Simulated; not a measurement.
The numbers below are computed, except where a source is named.
U VI, 87 electrons, occupied as [Rn] 7s1 (not the ground configuration).

Level of theory: non-relativistic Kohn-Sham, PBE, spin-unpolarised, spherical densities, point nucleus; relativity is left out, which matters for an element this heavy (a radial shooting solver on a logarithmic mesh with Libxc functionals).

Energy parts (eV):
total: -698314.46
kinetic: 698177.79
electron-nucleus: -1650650.55
Hartree: 265924.97
exchange-correlation: -11766.67

Orbitals (lengths in bohr, moments of r in powers of bohr; r(90%) holds 90 % of the orbital's charge):
1s: occ. 2; eigenvalue (eV) -100520.4; <r^2> 0.0003609; r(90%) 0.0292
2s: occ. 2; eigenvalue (eV) -17486.44; <r^2> 0.005543; r(90%) 0.105
2p: occ. 6; eigenvalue (eV) -16919.31; <r^2> 0.004070; r(90%) 0.0935
3s: occ. 2; eigenvalue (eV) -4456.157; <r^2> 0.03341; r(90%) 0.249
3p: occ. 6; eigenvalue (eV) -4179.040; <r^2> 0.03048; r(90%) 0.241
3d: occ. 10; eigenvalue (eV) -3661.417; <r^2> 0.02306; r(90%) 0.217
4s: occ. 2; eigenvalue (eV) -1173.445; <r^2> 0.1503; r(90%) 0.520
4p: occ. 6; eigenvalue (eV) -1045.669; <r^2> 0.1509; r(90%) 0.525
4d: occ. 10; eigenvalue (eV) -807.5642; <r^2> 0.1499; r(90%) 0.533
4f: occ. 14; eigenvalue (eV) -478.1063; <r^2> 0.1416; r(90%) 0.538
5s: occ. 2; eigenvalue (eV) -307.6081; <r^2> 0.6302; r(90%) 1.06
5p: occ. 6; eigenvalue (eV) -257.9492; <r^2> 0.6856; r(90%) 1.11
5d: occ. 10; eigenvalue (eV) -170.9314; <r^2> 0.8437; r(90%) 1.25
6s: occ. 2; eigenvalue (eV) -90.8730; <r^2> 2.706; r(90%) 2.18
6p: occ. 6; eigenvalue (eV) -74.9644; <r^2> 3.186; r(90%) 2.38
6d: occ. 0; eigenvalue (eV) -49.8075; <r^2> 4.743; r(90%) 2.94
7s: occ. 1; eigenvalue (eV) -38.3648; <r^2> 10.27; r(90%) 4.22
7p: occ. 0; eigenvalue (eV) -33.0032; <r^2> 12.37; r(90%) 4.63

The highest occupied level is 7s at -38.365 eV. The configuration is held as typed, so some empty levels lie below it. Summed over all electrons, <r^2> = 53.81 bohr^2, which gives a Langevin (diamagnetic) susceptibility term of -42.6 x 10^-6 cm^3/mol. The density falls to 0.001 e/bohr^3 at r = 4.10 bohr. The electron density at the nucleus is 5.621e+05 e/bohr^3.

Cost: the run behind this needed 0.14 s of wall time on one thread (processor not recorded).
